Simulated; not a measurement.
Values are calculated unless marked as measured or tabulated.
Isoelectronic series with 72 electrons, all held in the configuration [Xe] 4f14 5d2 6s2, which need not be the ground one along the series. Level of theory: Dirac Kohn-Sham, PBE, spin-unpolarised, spherical densities, point nucleus; open shells are shared between the two j in proportion to 2j + 1 (a radial shooting solver on a logarithmic mesh with Libxc functionals). Total energies (hartree) and orbital eigenvalues (hartree):

ion,E (hartree),5d5/2,5d3/2,6s1/2
Hf,-15097.6847,-0.09255,-0.10903,-0.18782
Ir5+,-17851.2567,-2.58727,-2.65651,-2.10311
Pb10+,-20897.0679,-6.51654,-6.66285,-5.09794
Fr15+,-24251.5262,-11.61727,-11.87235,-9.02853
U20+,-27936.3474,-17.81710,-18.21969,-13.87458
Bk25+,-31979.7330,-25.08236,-25.67907,-19.65094
No30+,-36418.8933,-33.39432,-34.24044,-26.39482
Bh35+,-41304.4361,-42.74112,-43.90150,-34.16511
Cn40+,-46708.2716,-53.11386,-54.66368,-43.04821
Ts45+,-52739.1118,-64.50376,-66.52925,-53.17227

5d5/2 drops below 6s1/2 between Hf and Ir5+. 5d3/2 drops below 6s1/2 between Hf and Ir5+.

Timing: 10 timed runs behind this took 0.22 to 0.28 s of wall time each (median 0.23 s), on one thread (processor not recorded).
